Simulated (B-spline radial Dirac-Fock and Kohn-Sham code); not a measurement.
Model: Dirac-Fock energy differences between relaxed states, corrected for Breit and QED terms. Program: an atomic code on a B-spline grid. Free atoms and ions in their tabulated ground configurations, energies from the vacuum level.

**Question.** Order these levels by binding energy, lowest first.
A. Nd⁶⁺ 4s
B. Tc⁷⁺ 3d3/2
C. Ca 2p1/2
D. Hf⁵⁺ 4p3/2
E. Sr 3p1/2
F. Np⁶⁺ 5s

**Answer.** E (291.3 eV), C (360.6 eV), B (381.1 eV), A (421.1 eV), F (430.1 eV), D (463.9 eV).

Values without a named source are computed, but for edge energies of neutral atoms, which are taken from tables.
